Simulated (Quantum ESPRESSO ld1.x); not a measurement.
All-electron atom: Md+ in [Rn] 5f13 6f1 (not the ground configuration).

All-electron calculation, scalar-relativistic Kohn-Sham, PBE, spin-unpolarised, spherical densities, point nucleus. Program: ld1.x of Quantum ESPRESSO 7.5.

Energy parts (eV):
| part | energy |
|---|---|
| total | -970179.0 |
| kinetic | 1199835.7 |
| electron-nucleus | -2509722.3 |
| Hartree | 354979.9 |
| exchange-correlation | -15272.3 |

Orbitals (lengths in bohr, moments of r in powers of bohr; <r^-3> diverges for s and p1/2; r(max) is where P^2 peaks):
| orbital | occ. | eigenvalue (eV) | <r^4> | <r^2> | <r^-3> | r(max) |
|---|---|---|---|---|---|---|
| 1s | 2 | -146704 | 1.158e-07 | 0.0001975 | - | 0.0068 |
| 2s | 2 | -28471.7 | 0.00001511 | 0.002916 | - | 0.041 |
| 2p | 6 | -22705.8 | 0.00001547 | 0.002774 | 71570 | 0.037 |
| 3s | 2 | -7401.37 | 0.0005323 | 0.01875 | - | 0.118 |
| 3p | 6 | -5836.64 | 0.0006938 | 0.02106 | 18030 | 0.124 |
| 3d | 10 | -4686.89 | 0.0005441 | 0.01770 | 1817 | 0.102 |
| 4s | 2 | -1990.45 | 0.01028 | 0.08491 | - | 0.263 |
| 4p | 6 | -1482.33 | 0.01517 | 0.1023 | 4977 | 0.285 |
| 4d | 10 | -1044.15 | 0.01860 | 0.1105 | 465.4 | 0.288 |
| 4f | 14 | -603.853 | 0.01866 | 0.1041 | 107.6 | 0.245 |
| 5s | 2 | -466.703 | 0.1655 | 0.3446 | - | 0.530 |
| 5p | 6 | -303.589 | 0.2857 | 0.4485 | 1295 | 0.597 |
| 5d | 10 | -152.941 | 0.5494 | 0.6045 | 101.9 | 0.667 |
| 6s | 2 | -73.5770 | 4.097 | 1.682 | - | 1.11 |
| 6p | 6 | -36.7280 | 11.91 | 2.795 | 186.7 | 1.37 |
| 5f | 13 | -16.8489 | 4.720 | 1.437 | 12.26 | 0.806 |
| 6f | 1 | -2.4859 | 10330 | 84.60 | 0.03389 | 8.04 |

The highest occupied level is 6f at -2.486 eV. Summed over all electrons, <r^2> = 136.5 bohr^2, which gives a Langevin (diamagnetic) susceptibility term of -108 x 10^-6 cm^3/mol.

Time and hardware: the calculation behind this took 0.73 s on one thread (processor not recorded).
